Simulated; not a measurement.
The radon ion Rn33+, 53 electrons, occupied as [Kr] 4d10 4f7 (the NIST ground configuration).

All-electron calculation, scalar-relativistic Kohn-Sham, PBE, spin-polarised, spherical densities, finite nucleus; open shells are filled with parallel spins first (spin-orbit coupling, left out, can overturn this in heavy ions); Fermi nuclear charge, rms radius 5.6915 fm. Program: a radial shooting solver on a logarithmic mesh with Libxc functionals.

Energy parts (eV):
total: -625390.67
kinetic: 718685.61
electron-nucleus: -1505820.21
Hartree: 171908.24
exchange-correlation: -10164.31

Orbitals (lengths in bohr, moments of r in powers of bohr; <r^-3> diverges for s and p1/2; r(max) is where P^2 peaks):
orbital  occ.  eigenvalue (eV)      <r^2>  <r^-3>       <r^4>    r(max)
1s up       1        -99726.51  0.0003153       -   2.784e-07  0.009128
1s down     1        -99726.54  0.0003153       -   2.784e-07  0.009128
2s up       1        -19117.69   0.004752       -  0.00003934   0.05342
2s down     1        -19117.35   0.004752       -  0.00003933   0.05342
2p up       3        -16395.90   0.004118   35850  0.00003374   0.04490
2p down     3        -16395.62   0.004117   35860  0.00003372   0.04490
3s up       1        -5562.280    0.03033       -    0.001383    0.1507
3s down     1        -5552.989    0.03027       -    0.001377    0.1505
3p up       3        -4791.136    0.03174    8519    0.001571    0.1517
3p down     3        -4781.509    0.03166    8548    0.001563    0.1516
3d up       5        -4053.605    0.02628    1001    0.001200    0.1237
3d down     5        -4046.236    0.02619    1004    0.001191    0.1236
4s up       1        -2132.940     0.1339       -     0.02529    0.3316
4s down     1        -2119.436     0.1343       -     0.02546    0.3319
4p up       3        -1868.242     0.1501    2397     0.03223    0.3490
4p down     3        -1855.575     0.1507    2379     0.03249    0.3492
4d up       5        -1583.831     0.1573   264.9     0.03686    0.3486
4d down     5        -1571.253     0.1582   262.3     0.03730    0.3490
4f up       7        -1287.670     0.1435   61.81     0.03369    0.2974
4f down     0        -1273.222     0.1450   61.41     0.03448    0.2984
5s up       0        -1090.236     0.4538       -      0.2767    0.6387
5s down     0        -1084.102     0.4568       -      0.2802    0.6409
5p up       0        -984.7911     0.5137   858.3      0.3563    0.6812
5p down     0        -979.3115     0.5170   848.6      0.3608    0.6835

The highest occupied level is 4f up at -1287.7 eV. For comparison, the ionisation energy in NIST's Atomic Spectra Database is 1310 eV (theoretical). In exact Kohn-Sham theory the highest level is minus the ionisation energy, but local and semilocal functionals leave it too shallow, through self-interaction and a potential that decays too fast; potentials with the right tail come closer. The electron density at the nucleus is 4.089e+06 e/bohr^3 (large components only).

The run behind this took 0.2 s of wall time on one thread (processor not recorded).
